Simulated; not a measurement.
Task: The mean radii <r> (bohr) of the occupied orbitals of an atom or ion are listed with their occupations. Calculated with a radial shooting solver on a logarithmic mesh with Libxc functionals: Dirac Kohn-Sham, PBE, spin-unpolarised, spherical densities, finite nucleus; Fermi nuclear charge, rms radius of each element as measured or else 0.836 A^(1/3) + 0.57 fm.

| orbital | occ. | <r> |
|---|---|---|
| 1s1/2 | 2 | 0.01201 |
| 2s1/2 | 2 | 0.04948 |
| 2p1/2 | 2 | 0.03950 |
| 2p3/2 | 4 | 0.05089 |
| 3s1/2 | 2 | 0.1294 |
| 3p1/2 | 2 | 0.1208 |
| 3p3/2 | 4 | 0.1412 |
| 3d3/2 | 4 | 0.1211 |
| 3d5/2 | 6 | 0.1270 |
| 4s1/2 | 2 | 0.2792 |
| 4p1/2 | 2 | 0.2760 |
| 4p3/2 | 4 | 0.3147 |
| 4d3/2 | 4 | 0.3084 |
| 4d5/2 | 6 | 0.3195 |
| 4f5/2 | 6 | 0.3022 |
| 4f7/2 | 8 | 0.3075 |
| 5s1/2 | 2 | 0.5676 |
| 5p1/2 | 2 | 0.5843 |
| 5p3/2 | 4 | 0.6658 |
| 5d3/2 | 4 | 0.7281 |
| 5d5/2 | 6 | 0.7561 |
| 6s1/2 | 2 | 1.256 |
| 6p1/2 | 2 | 1.402 |
| 6p3/2 | 4 | 1.689 |
| 5f5/2 | 5.14286 | 1.098 |
| 5f7/2 | 6.85714 | 1.144 |
| 7s1/2 | 1 | 3.502 |

Name the element and its charge. Open shells, if any, are shared by 2j + 1.

Result: Z = 100, fermium, charge +1: Fm+ in [Rn] 5f12 7s1. The 1s radius gives Z: for a bare nucleus <r> = (2 gamma + 1)/(2Z) with gamma = sqrt(1 - (Z/c)^2), 0.01184 bohr for Z = 100, and screening makes it slightly larger (0.01201 here). The occupations add up to 99, and the charge is Z minus that.

Run time: the run behind this took 0.25 s on one thread (processor not recorded).
